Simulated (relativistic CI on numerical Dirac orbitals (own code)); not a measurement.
# Slater and spin-orbit integrals, Am85+

Calculated at this level of theory: Dirac-Coulomb-Breit CI, separate exchange-only KLI orbitals for each configuration, model QED, unscaled Slater integrals (own radial code, finite nucleus).

Slater integrals F^k, G^k are unscaled and averaged over j, outside the closed core 1s2; ζ comes from projecting the Hamiltonian with its Breit term on Σ l·s of the shell.

- 2s²2p⁵3s: ζ(2p) = 2.4651e+07, G^1(2p,3s) = 211980 cm⁻¹; <r>(2p) = 0.04929, <r^2>(2p) = 0.00301, <r>(3s) = 0.1289, <r^2>(3s) = 0.01914 (bohr units).
- 2s²2p⁵3p: ζ(2p) = 2.4652e+07, F^2(2p,3p) = 539940, G^0(2p,3p) = 229420, G^2(2p,3p) = 239650, ζ(3p) = 6.9455e+06 cm⁻¹; <r>(2p) = 0.0493, <r^2>(2p) = 0.003012, <r>(3p) = 0.1295, <r^2>(3p) = 0.01957 (bohr units).
- 2s²2p⁵3d: ζ(2p) = 2.4672e+07, F^2(2p,3d) = 665550, G^1(2p,3d) = 615700, G^3(2p,3d) = 355180, ζ(3d) = 893850 cm⁻¹; <r>(2p) = 0.0493, <r^2>(2p) = 0.003012, <r>(3d) = 0.1161, <r^2>(3d) = 0.01553 (bohr units).

Averages of the first 10 configurations, taken without configuration mixing, which lowers the lowest level and can move excited configurations by several eV; other configurations of the list can lie among them:

| Configuration | Parity | States | Average energy above the lowest level (eV) |
| --- | --- | --- | --- |
| 2s²2p⁶ | even | 1 | 1.6 |
| 2s²2p⁵3s | odd | 12 | 15198.6 |
| 2s²2p⁵3p | even | 36 | 16285.5 |
| 2s²2p⁵3d | odd | 60 | 17108.7 |
| 2s2p⁶3s | even | 4 | 18998.0 |
| 2s2p⁶3p | odd | 12 | 20075.3 |
| 2s2p⁶3d | even | 20 | 20898.9 |
| 2s²2p⁵4s | odd | 12 | 21376.2 |
| 2s²2p⁵4p | even | 36 | 21821.3 |
| 2s²2p⁵4d | odd | 60 | 22155.5 |

Timing: the run behind this took 0.85 s of wall time on one thread (processor not recorded).
